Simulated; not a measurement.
Reactions of B$_{2}$FH$_{5}$OSi, SMILES `OBB(F)[SiH3]`.

Isolated molecules relaxed with PBE0-D4/def2-TZVP; ΔE leaves out vibrations. CBS: MP2 limit from def2 TZ/QZ plus the TZ coupled-cluster correction, frozen cores. This one scheme is used for every species. Functionals use def2-TZVPP. B3LYP here is the variant with VWN-RPA as its local correlation; programs differ in this. Each species was taken in one conformer, which may not be the lowest. Close contacts that the SMILES don't draw, and that count in the energies: S···B 2.14 Å in `BCSBO`.

| reaction | B3LYP-D4 (kJ/mol) | MP2/CBS(def2) (kJ/mol) | PBE0-D4 (kJ/mol) | CCSD(T)/CBS(def2) (kJ/mol) |
| --- | --- | --- | --- | --- |
| `OBB(F)[SiH3]` + CH₃OH → `COBO` + `FB[SiH3]` | -174 | -179 | -167 | -173 |
| `OBB(F)[SiH3]` + H₂ → `FB[SiH3]` + `BO` | -48 | -52 | -45 | -50 |
| `OBB(F)[SiH3]` + `[AlH3]` → `F[B]([AlH2])[SiH3]` + `BO` | 7 | 7 | 5 | 6 |
| `OBB(F)[SiH3]` + `C=C(N)S` → `C=C(N)SBO` + `FB[SiH3]` | -123 | -136 | -124 | -127 |
| `OBB(F)[SiH3]` + `O[SiH2][SiH3]` → `OBO[SiH2][SiH3]` + `FB[SiH3]` | -174 | -179 | -167 | -174 |
| `OBB(F)[SiH3]` + CH₃SH → `CSB(F)[SiH3]` + `BO` | -123 | -135 | -123 | -124 |
| `OBB(F)[SiH3]` + `BCS` → `BCSBO` + `FB[SiH3]` | -130 | -153 | -142 | -138 |
| `OBB(F)[SiH3]` + H₂O → `OB(F)[SiH3]` + `BO` | -186 | -188 | -180 | -182 |
| `OBB(F)[SiH3]` + ethanol → `CCOBO` + `FB[SiH3]` | -175 | -180 | -167 | -174 |

Largest T1 diagnostic: 0.015, for `OBB(F)[SiH3]`.

Wall times of runs on species here (2 to 12 atoms): PBE0-D4/def2-TZVPP single point (20 runs), 0.05 to 3.9 s each; PBE0-D4/def2-TZVP vibrational analysis (15 runs), 0.15 s to 2.8 min each. They ran on 2 to 4 threads of various AMD EPYC, Arm Neoverse and Intel Xeon processors (where recorded). Some hosts were shared, and the program was a development build.
